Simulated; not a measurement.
Relaxation of [SiBr2]+ (multiplicity 2). Method: PBE/def2-TZVP, unrestricted.

Input:
```yaml
crystal:
  periodic: [false, false, false]
  atoms:
    - { symbol: Si, position_ang: [0.0094, -0.0147, 0.9587] }
    - { symbol: Br, position_ang: [0.9413, -1.4427, -0.4987] }
    - { symbol: Br, position_ang: [-0.9507, 1.4575, -0.46] }
basis:
  gaussian: { orbitals: def2-TZVP }
hamiltonian:
  xc: pbe
total_charge: 1
magnetization:
  spin_polarized: true
  initial_magnetization: 1
relax:
  f_tol: 0.004
  max_steps: 150
  escape_saddle: false
```

Output:

```
[...]
integrals: 0.06 GiB planned
1004 factors; their error is unknown
mean field: 0.51 GiB planned
mean field evaluation 1: about -147934.9657 eV, gradient 2.0e1 eV
mean field evaluation 2: about -147917.9154 eV, gradient 5.5e1 eV
mean field evaluation 4: about -147937.5436 eV, gradient 6.8e0 eV
mean field evaluation 8: about -147937.8475 eV, gradient 5.9e-2 eV
mean field evaluation 16: about -147937.7985 eV, gradient 5.3e-5 eV
mean field evaluation 32: about -147937.7985 eV, gradient 2.0e-4 eV
mean field evaluation 64: about -147936.5829 eV, gradient 2.4e-2 eV
mean field -147937.79851483 eV, -5436.6138195785 hartree, gradient 3.7e-5 eV, S^2 0.754379; 6 other end points of the search recorded, 0 dependent functions left out
the calculation of the forces begins
reference -147937.79854602 eV, -5436.6138207249 hartree; 42, 41 occupied and 91, 92 virtual orbitals, 1004 factors
relax step   1: F+E_penalty+E_count = -147937.79851483 eV  Δ(F+E_penalty+E_count) = +0.000e0 eV  max|allowed force component| = 2.211e0 eV/Å  Δτ_max = 0.0000 Å  (204 SCF iters, accepted)
these checks for a lower state are left out or cut short: starts, cluster_reference, orbital_swaps, neighbouring_geometries, increment
integrals: 0.06 GiB planned
1004 factors; their error is unknown
mean field: 0.50 GiB planned
mean field -147938.11926195 eV, -5436.6256068180 hartree, gradient 2.5e-5 eV, S^2 0.754408; 0 other end points of the search recorded, 0 dependent functions left out
the calculation of the forces begins
reference -147938.11929391 eV, -5436.6256079923 hartree; 42, 41 occupied and 91, 92 virtual orbitals, 1004 factors
relax step   2: F+E_penalty+E_count = -147938.11926195 eV  Δ(F+E_penalty+E_count) = -3.207e-1 eV  max|allowed force component| = 1.058e0 eV/Å  Δτ_max = 0.1949 Å  (37 SCF iters, accepted)
these checks for a lower state are left out or cut short: starts, cluster_reference, orbital_swaps, neighbouring_geometries, increment
integrals: 0.06 GiB planned
1004 factors; their error is unknown
mean field: 0.50 GiB planned
mean field -147938.16978939 eV, -5436.6274636669 hartree, gradient 1.0e-5 eV, S^2 0.754373; 0 other end points of the search recorded, 0 dependent functions left out
the calculation of the forces begins
reference -147938.16982123 eV, -5436.6274648373 hartree; 42, 41 occupied and 91, 92 virtual orbitals, 1004 factors
relax step   3: F+E_penalty+E_count = -147938.16978939 eV  Δ(F+E_penalty+E_count) = -5.053e-2 eV  max|allowed force component| = 2.588e-1 eV/Å  Δτ_max = 0.1265 Å  (39 SCF iters, accepted)
these checks for a lower state are left out or cut short: starts, cluster_reference, orbital_swaps, neighbouring_geometries, increment
integrals: 0.06 GiB planned
1004 factors; their error is unknown
mean field: 0.50 GiB planned
mean field -147938.18307098 eV, -5436.6279517565 hartree, gradient 1.9e-5 eV, S^2 0.754175; 0 other end points of the search recorded, 0 dependent functions left out
the calculation of the forces begins
reference -147938.18310283 eV, -5436.6279529270 hartree; 42, 41 occupied and 91, 92 virtual orbitals, 1004 factors
relax step   4: F+E_penalty+E_count = -147938.18307098 eV  Δ(F+E_penalty+E_count) = -1.328e-2 eV  max|allowed force component| = 3.139e-2 eV/Å  Δτ_max = 0.0549 Å  (31 SCF iters, accepted)
these checks for a lower state are left out or cut short: starts, cluster_reference, orbital_swaps, neighbouring_geometries, increment
integrals: 0.06 GiB planned
1004 factors; their error is unknown
mean field: 0.50 GiB planned
mean field evaluation 96: about -147938.2349 eV, gradient 1.2e-1 eV
mean field -147938.18312999 eV, -5436.6279539252 hartree, gradient 2.1e-5 eV, S^2 0.754165; 0 other end points of the search recorded, 0 dependent functions left out
the calculation of the forces begins
reference -147938.18316184 eV, -5436.6279550955 hartree; 42, 41 occupied and 91, 92 virtual orbitals, 1004 factors
relax step   5: F+E_penalty+E_count = -147938.18312999 eV  Δ(F+E_penalty+E_count) = -5.901e-5 eV  max|allowed force component| = 7.105e-4 eV/Å  Δτ_max = 0.0014 Å  (27 SCF iters, accepted)
integrals: 0.06 GiB planned
1004 factors; their error is unknown
mean field: 0.50 GiB planned
mean field -147938.18312999 eV, -5436.6279539252 hartree, gradient 2.1e-5 eV, S^2 0.754165; 1 other end points of the search recorded, 0 dependent functions left out
the calculation of the forces begins
reference -147938.18316184 eV, -5436.6279550955 hartree; 42, 41 occupied and 91, 92 virtual orbitals, 1004 factors
Total energy: -147938.18316184 eV, -5436.6279550955 hartree
Atom 0 at     0.004421    -0.006974     0.679707 Å, force    -0.000017     0.000026     0.000711 eV/Å
Atom 1 at     1.033279    -1.583738    -0.362949 Å, force    -0.000003     0.000004    -0.000366 eV/Å
Atom 2 at    -1.037700     1.590812    -0.316758 Å, force     0.000020    -0.000031    -0.000345 eV/Å
Dipole moment:     0.002239    -0.003549     0.344093 e Å
```

Vibrations at the relaxed geometry, end of the output:

```
reference -147938.18315578 eV, -5436.6279548728 hartree; 42, 41 occupied and 91, 92 virtual orbitals, 1004 factors
these checks for a lower state are left out or cut short: stability, starts, cluster_reference, orbital_swaps, neighbouring_geometries, increment
integrals: 0.06 GiB planned
1004 factors; their error is unknown
mean field: 0.50 GiB planned
mean field -147938.18312266 eV, -5436.6279536556 hartree, gradient 1.4e-6 eV, S^2 0.754163; 0 other end points of the search recorded, 0 dependent functions left out
the calculation of the forces begins
reference -147938.18315450 eV, -5436.6279548259 hartree; 42, 41 occupied and 91, 92 virtual orbitals, 1004 factors
Total energy: -147938.18316183 eV, -5436.6279550952 hartree
Atom 0 at     0.004421    -0.006974     0.679707 Å, force     0.000005    -0.000007     0.000708 eV/Å
Atom 1 at     1.033279    -1.583738    -0.362949 Å, force    -0.000015     0.000023    -0.000354 eV/Å
Atom 2 at    -1.037700     1.590812    -0.316758 Å, force     0.000010    -0.000015    -0.000354 eV/Å
Dipole moment:     0.002238    -0.003547     0.344094 e Å
Vibrations: 113.12 374.08 543.62 cm⁻¹, zero-point energy 0.063902 eV
```

Outcome: the intended bonds are there, in a shape that is bent, 123°; minimum. No other multiplicity that converged ends lower. <S²> = 0.75. Bonds are judged by distance (1.2 times the sum of covalent radii, 1.32 for bridging hydrogen, 1.5 where pieces are held stiffly; atoms across a flat four-ring of two O, N, S or halogen bridges, and doubly bridged s-block atoms, are not joined).
